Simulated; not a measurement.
An input meant for VOF3⁺ (charge 1, doublet).

```yaml
crystal:
  periodic: [false, false, false]
  atoms:
    - {symbol: V, position_ang: [0.000088, -0.000138, 0.014015]}
    - {symbol: O, position_ang: [0.008494, -0.015165, 1.545875]}
    - {symbol: F, position_ang: [1.609684, 0.009104, -0.528778]}
    - {symbol: F, position_ang: [-0.812523, 1.399529, -0.501840]}
    - {symbol: F, position_ang: [-0.805743, -1.393331, -0.529273]}
basis:
  gaussian: {orbitals: def2-mTZVPP}
total_charge: 1
magnetization: {spin_polarized: true, initial_magnetization: 1}
hamiltonian: {xc: {name: HF}}
correlation: {method: mp2, frozen_orbitals: {V: 9}}
scf: {omitted_lower_state_checks: [starts]}
```

```sh
$ dft run in.yaml --threads 4 --pin off --events-out ev --progress --plain --max-ram 3916MiB
```

Shortened log:

```
Functional definition: HF
Error: "frozen_orbitals" has no count for O
```

In this input frozen orbitals are typed for one element alone, and the program wants a count for each (the count typed has to fit that element's core, too). The input was rejected before any iteration.

Timing: the calculation behind this (5 atoms in its input) lasted 0.05 s of wall time on 4 threads of Arm Neoverse V1. The host was shared, and the program was a development build.
